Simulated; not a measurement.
Removal energies from the uranium ion U4+, [Rn] 5f(5/2: 2, 7/2: 0), by Delta-SCF beside the eigenvalue of the level emptied. Method: Dirac Kohn-Sham, PBE, spin-unpolarised, spherical densities, finite nucleus; Fermi nuclear charge, rms radius of each element as measured or else 0.836 A^(1/3) + 0.57 fm; computed with a radial shooting solver on a logarithmic mesh with Libxc functionals. Sub-shells are occupied by j as written (lower j first in brackets).

\begin{tabular}{lrrr}
removed from & final configuration & Delta-SCF (eV) & -eigenvalue (eV) \\ \hline
5f5/2 & [Rn] 5f(5/2: 1, 7/2: 0) & 47.601 & 39.970 \\
6p3/2 & [Hg] 5f(5/2: 2, 7/2: 0) 6p(1/2: 2, 3/2: 3) & 61.513 & 55.488 \\
6p1/2 & [Hg] 5f(5/2: 2, 7/2: 0) 6p(1/2: 1, 3/2: 4) & 71.948 & 65.352 \\
6s1/2 & [Xe] 4f14 5d10 5f(5/2: 2, 7/2: 0) 6s1 6p6 & 90.725 & 83.652 \\
\end{tabular}

Cost: 5 timed runs behind this needed 0.2 to 0.21 s of wall time each (median 0.2 s), on one thread (processor not recorded).
